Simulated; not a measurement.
`C[C](F)(Cl)[GeH3]` → `C[CH](Cl)[GeH2][F]`  (isomerisation)

Isolated molecules relaxed with PBE0-D4/def2-TZVP; ΔE leaves out vibrations. CCSD(T)/CBS is the MP2 limit (def2-TZVPP, def2-QZVPP) plus CCSD(T) − MP2 in def2-TZVPP, frozen cores. DFT in def2-TZVPP. B3LYP here is the variant with VWN-RPA as its local correlation; programs differ in this. For Ge outer-core shells are correlated without core-valence functions, which leaves a few kJ/mol of doubt a bond. Scalar relativity is left out up to krypton. Each species was taken in one conformer, which may not be the lowest.

```csv
level,ΔE (kcal/mol),difference from CCSD(T)/CBS
PBE-D4,-30.3,3.5
r2SCAN-D4,-31.5,2.3
PBE0-D4,-31.8,2.0
B3LYP-D4,-32.4,1.4
ωB97X-V,-32.4,1.4
ωB97M-V,-32.3,1.5
B2PLYP,-34.0,-0.2
PBE,-30.5,3.3
r2SCAN,-31.6,2.2
PBE0,-31.9,1.9
B3LYP,-32.7,1.1
HF/def2-TZVPP,-36.1,-2.3
MP2/def2-TZVPP,-35.8,-2.0
SCS-MP2/def2-TZVPP,-35.7,-1.9
CCSD/def2-TZVPP,-34.2,-0.4
CCSD(T)/def2-TZVPP,-33.6,0.2
HF/def2-QZVPP,-36.6,-2.8
MP2/def2-QZVPP,-36.1,-2.3
SCS-MP2/def2-QZVPP,-36.1,-2.3
HF/CBS(def2),-36.6,-2.8
MP2/CBS(def2),-36.0,-2.2
CCSD/CBS(def2),-34.4,-0.6
CCSD(T)/CBS,-33.8,0
```

Largest T1 diagnostic among the species: 0.011.

From PBE to PBE0 (25 % exact exchange), in def2-TZVPP and without D4, ΔE moves by −1.4 kcal/mol.

CCSD(T)/CBS has its own doubt, a few kJ/mol and more with outer-core shells, so smaller differences from it don't rank the levels.

Wall-clock times of runs on species here (11 atoms): PBE-D4/def2-TZVPP single point (2 runs), 4.9 to 5.5 s each; PBE0-D4/def2-TZVPP single point (2 runs), 6.5 to 7.5 s each; B3LYP-D4/def2-TZVPP single point (2 runs), 9.6 to 10 s each; wB97M-V/def2-TZVPP single point (2 runs), 21 to 29 s each. They ran on 2 threads of AMD EPYC 7R13. The hosts were shared, and the program was a development build.
